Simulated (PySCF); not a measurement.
A species of formula C3H6FNSi has this rotational fingerprint, computed with PBE0-D3(BJ)/def2-SVP geometry optimisation, gas phase (PySCF):

| Quantity | Value |
| --- | --- |
| Rotational constants | A = 9419, B = 1356, C = 1203 MHz |
| Dipole components | \|μa\| = 3.73 D, \|μb\| = 0.81 D, \|μc\| = 0.00 D |
| Inertial defect | -6.13 u·Å² |
| κ | -0.96 |

Question: Which candidate fits, each taken in the one conformer that was computed?
A. `[NH2:1][SiH2:2][C:3]#[C:4][CH2:5][F:6]` with H–N1–Si2–C3 69° and -69°
B. `[H]/[N:4]=[CH:3]\[C:2](=[CH2:1])[SiH2:5][F:6]` with C1–C2–C3–N4 -170°, C1–C2–Si5–F6 136°
C. `[CH2:1]=[N:2]/[CH:3]=[CH:4]\[SiH2:5][F:6]` with C1–N2–C3–C4 180°, C3–C4–Si5–F6 180°

Answer: C. It is C=N/C=C\[SiH2]F, a near-prolate asymmetric top, point group Cs. The candidates at the same level (rigid rotor, commonest isotopes):

```
              SMILES  A (MHz)  B (MHz)  C (MHz)  μa (D)  μb (D)  μc (D)  Δ (u·Å²)  point group                        rotor
        N[SiH2]C#CCF     8327    958.6    877.7    0.08    0.15    0.04    -12.11            –  near-prolate asymmetric top
[H]/N=C\C(=C)[SiH2]F     3554     2534     1595    0.12    3.40    0.38    -24.76           C1               asymmetric top
     C=N/C=C\[SiH2]F     9419     1356     1203    3.73    0.81    0.00     -6.13           Cs  near-prolate asymmetric top
```

`N[SiH2]C#CCF` has B 29 % too low; `[H]/N=C\C(=C)[SiH2]F` has B 87 % too high. In the right answer the mirror of this Cs structure is the ab plane, so μc vanishes by symmetry. No structure here is proved a minimum.

Cost: 3 timed runs behind this (PBE0-D3(BJ)/def2-SVP geometry optimisation; inputs of 12 atoms) needed 23 to 78 s of wall time each, on one thread of Arm Neoverse V1 or Arm Neoverse V2. The hosts were shared with other jobs, which can slow a run.
